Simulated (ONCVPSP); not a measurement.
# Pseudopotential generation for zirconium (Zr): ONCV, PBEsol, fully relativistic.

| Item | Value |
| --- | --- |
| Element | zirconium (Zr) |
| Generator | ONCVPSP 4.0.1 |
| Type | optimised norm-conserving Vanderbilt (ONCV) |
| Functional | PBEsol |
| Relativity | fully relativistic |
| Frozen core | [Kr] |
| Valence charge | 4 |
| Reference configuration | 4d2 5s2 |
| Partial waves | 5s: rc 2.95 bohr, ncon 4, nbas 8, qcut 2.8 1/bohr, 2 projectors, debl 2.5 Ha; p scattering state at 0.16 Ha: rc 2.40 bohr, ncon 3, nbas 6, qcut 3.8 1/bohr, local; 4d: rc 2.80 bohr, ncon 3, nbas 7, qcut 5.8 1/bohr, 2 projectors, debl 0.4 Ha |
| Local potential | the p channel |
| Core correction | Teter function, fcfact 2, rcfact 1.45 |

Open shells are filled in proportion to 2j + 1.

All-electron outer shells of the reference configuration (PBEsol, scalar-relativistic, ld1.x):

```csv
shell,level (eV),outermost node (bohr),outermost maximum (bohr)
4p,-32.43,0.56,1.17
5s,-4.46,1.47,3.15
4d,-3.61,0.58,1.61
```

Q: Does this generation succeed?

A: No. ONCVPSP 4.0.1 stopped with "ERROR pspot: first pseudo wave function has node, program will stop": the optimised pseudo-wave of the first projector has a node, so the radial equation cannot be inverted for a potential. It happened in the s channel.

The ONCVPSP run behind this lasted 0.43 s of wall time on one thread (processor not recorded).
